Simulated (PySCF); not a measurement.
Spectrum to structure. Theory: TDDFT wB97X-D/def2-SVPD, vertical, gas phase, core orbitals frozen in the response (PySCF 2.14.0, density-fitted response routines). Geometries: PBE0-D3(BJ)/def2-SVP, one conformer each.

| state | E (eV) | λ (nm) | f |
| --- | --- | --- | --- |
| S1 | 5.53 | 224.2 | 0.217 |
| S2 | 6.38 | 194.3 | 0.026 |
| S3 | 6.73 | 184.2 | 0.012 |
| S4 | 7.04 | 176.2 | 0.126 |
| S5 | 7.11 | 174.4 | 0.030 |
| S6 | 7.37 | 168.3 | 0.032 |
| S7 | 7.72 | 160.7 | 0.106 |
| S8 | 7.83 | 158.3 | 0.195 |
| S9 | 7.92 | 156.6 | 0.055 |
| S10 | 8.02 | 154.6 | 0.0088 |

Question: Which structure fits? All have the formula C7H15P.
A. `CCCP1CC(C)C1`
B. `C=CPC(C)(C)CC`
C. `C=[P@@]1(C(C)C)C[C@H]1C`

Answer: B. Its S1 lies at 5.53 eV; the nearest of the others has S1 at 5.86 eV. S1 is HOMO→LUMO (94%). Löwdin shares by element: HOMO phosphorus 48%, carbon 36% or more (atoms not listed hold the other 16%); LUMO carbon 62% or more, phosphorus 12%, hydrogen 5% or more (atoms not listed hold the other 21%). At the same level the other candidates give, for their lowest levels:
- `C=[P@@]1(C(C)C)C[C@H]1C`: 4.36 eV (f 0.007); 4.90 eV (f 0.070); 5.75 eV (f 0.008); 6.04 eV (f 0.004); 6.31 eV (f 0.011); T1 4.13 eV; HOMO -6.76, LUMO 2.05 eV
- `CCCP1CC(C)C1`: 5.86 eV (f 0.054); 6.43 eV (f 0.099); 6.76 eV (f 0.008); 6.96 eV (f 0.098); 7.55 eV (f 0.034); T1 4.81 eV; HOMO -8.06, LUMO 2.30 eV

Conformer computed: `[CH2:1]=[CH:2][PH:3][C:4]([CH3:5])([CH3:6])[CH2:7][CH3:8]`: C1–C2–P3–C4 -111°, C2–P3–C4–C5 51°, P3–C4–C7–C8 -175°.
Triplets come from the Tamm–Dancoff approximation.

Without π bonds the low states are Rydberg-like; a valence basis with one diffuse set may place them up to an eV too high.

Time and hardware: 3 timed runs behind this (TDDFT wB97X-D/def2-SVPD; inputs of 23 atoms) needed 2.6 to 3.3 min of wall time each, on one thread of Arm Neoverse V1 or Intel Xeon 6975P-C. The hosts were shared, so the times are rough.
